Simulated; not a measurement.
Q: All-electron atom: Rn3+ in [Hg] 6p3. Method: scalar-relativistic Kohn-Sham, LB94 model potential, spin-polarised, spherical densities, finite nucleus; open shells are filled with parallel spins first (spin-orbit coupling, left out, can overturn this in heavy ions); Fermi nuclear charge, rms radius 5.6915 fm; computed with a radial shooting solver on a logarithmic mesh with Libxc functionals. Some entries of the table are withheld. Estimate them.

orbital,occ.,eigenvalue (hartree),<r^2> (bohr^2),<1/r> (bohr^-1)
1s up,1,-3634.510,0.0003144,109.4
1s down,1,-3634.510,0.0003144,109.4
2s up,1,-663.7712,0.004737,25.73
2s down,1,-663.7691,0.004737,25.73
2p up,3,-563.5115,0.004103,22.22
2p down,3,-563.5085,0.004103,22.22
3s up,1,-164.1534,0.03038,9.520
3s down,1,-164.1510,0.03038,9.520
3p up,3,-135.7909,0.03183,8.518
3p down,3,-135.7885,0.03183,8.518
3d up,5,-108.5110,0.02639,7.965
3d down,5,-108.5089,0.02639,7.965
4s up,1,-40.22979,0.1437,4.114
4s down,1,-40.22684,0.1437,4.113
4p up,3,-30.97877,0.1655,3.672
4p down,3,-30.97659,0.1655,3.671
4d up,5,-20.76429,0.1829,3.316
4d down,5,-20.76269,0.1829,3.316
4f up,7,-9.62230,0.1945,2.961
4f down,7,-9.62059,0.1945,2.961
5s up,1,-8.89942,0.6548,1.807
5s down,1,-8.89362,0.6559,1.807
5p up,3,-6.15941,0.8440,1.554
5p down,3,-6.15769,0.8479,1.551
5d down,5,-3.14834,1.299,1.230
5d up,5,-3.13622,1.288,1.236
6s down,1,-2.16291,3.377,0.7495
6s up,1,-2.13206,3.448,0.7416
6p down,0,-1.52823,4.988,(1)
6p up,3,-1.51610,5.148,(2)

A: 
(1) 6p down <1/r> (bohr^-1): 0.6080
(2) 6p up <1/r> (bohr^-1): 0.5952

Time and hardware: the run behind this took 0.48 s (wall time) on one thread (processor not recorded).
